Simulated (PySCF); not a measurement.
C2H6N, charge -1, singlet, geometry from GFN2-xTB (a state made from the parent by changing its charge) (in this run its highest filled SCF level lies above zero, so its values depend strongly on the basis, on diffuse functions most of all); MP2/STO-3G (PySCF).

This input is right and runs as meant.

PySCF was given this input:
```python
from pyscf import gto, scf, mp

mol = gto.Mole()
mol.atom = '''
    C     1.151260   -0.028036    0.093486
    N    -0.034819    0.231135   -0.593676
    C    -1.133800   -0.087866    0.204210
    H     1.298683   -1.117983    0.424343
    H     1.286495    0.552328    1.075359
    H     2.018235    0.223098   -0.534618
    H    -1.191461   -1.183183    0.545005
    H    -2.069329    0.116073   -0.336552
    H    -1.203649    0.487129    1.196021
'''
mol.basis = 'sto-3g'
mol.charge = -1
mol.spin = 0
mol.verbose = 5
mol.build()

mf = scf.RHF(mol)
mf.kernel()

pt = mp.MP2(mf)
pt.kernel()
print('E(MP2) = %.10f' % pt.e_tot)
```

It converges to -131.92330 Eh.

Edit:
```diff
-pt = mp.MP2(mf)
+pt = mp.MP2(mf, frozen=6)
 pt.kernel()
```

Predict the outcome of the edited job.

frozen counts orbitals, but it was given the number of core electrons, so valence orbitals are frozen along with the 1s cores. The run ends without an error, but with the wrong result: -131.86376 Eh against -131.92330 Eh for the correct input (37.36 kcal/mol). Signs: MP2 correlation energy -0.0877 Eh in place of -0.1472 Eh.

Edit:
```diff
 mol.atom = '''
-    C     1.151260   -0.028036    0.093486
-    N    -0.034819    0.231135   -0.593676
-    C    -1.133800   -0.087866    0.204210
-    H     1.298683   -1.117983    0.424343
-    H     1.286495    0.552328    1.075359
-    H     2.018235    0.223098   -0.534618
-    H    -1.191461   -1.183183    0.545005
-    H    -2.069329    0.116073   -0.336552
-    H    -1.203649    0.487129    1.196021
+C     1.15126027   -0.02803596    0.09348574
+N    -0.03481890    0.23113525   -0.59367634
+C    -1.13380050   -0.08786566    0.20421031
+H     1.29868286   -1.11798318    0.42434344
+H     1.29868286   -1.11798318    0.42434344
+H     1.28649461    0.55232835    1.07535851
+H     2.01823511    0.22309803   -0.53461814
+H    -1.19146085   -1.18318258    0.54500548
+H    -2.06932891    0.11607341   -0.33655174
+H    -1.20364910    0.48712896    1.19602055
 '''
```

Predict the outcome of the edited job.

The line of atom 4 was pasted twice. The program stops before any SCF cycle: `RuntimeError: Electron number 27 and spin 0 are not consistent`.

Edit:
```diff
 mol.atom = '''
-    C     1.151260   -0.028036    0.093486
-    N    -0.034819    0.231135   -0.593676
-    C    -1.133800   -0.087866    0.204210
-    H     1.298683   -1.117983    0.424343
-    H     1.286495    0.552328    1.075359
-    H     2.018235    0.223098   -0.534618
-    H    -1.191461   -1.183183    0.545005
-    H    -2.069329    0.116073   -0.336552
-    H    -1.203649    0.487129    1.196021
+C     1.15126027   -0.02803596    0.09348574
+N    -0.03481890    0.23113525   -0.59367634
+C    -1.13380050   -0.08786566    0.20421031
+H     1,29868286   -1.11798318    0.42434344
+H     1.28649461    0.55232835    1.07535851
+H     2.01823511    0.22309803   -0.53461814
+H    -1.19146085   -1.18318258    0.54500548
+H    -2.06932891    0.11607341   -0.33655174
+H    -1.20364910    0.48712896    1.19602055
 '''
```

What does the program do after this edit?

A coordinate of atom 4 has a decimal comma. PySCF reads the comma as a separator and puts that hydrogen at x = 1 Å, y = 29868286 Å, far from the rest of the molecule. The run doesn't converge: `SCF not converged.`.

Edit:
```diff
 mol.basis = 'sto-3g'
-mol.charge = -1
 mol.spin = 0
```

What happens when this is run?

The charge was left out. The program stops before any SCF cycle: `RuntimeError: Electron number 25 and spin 0 are not consistent`.
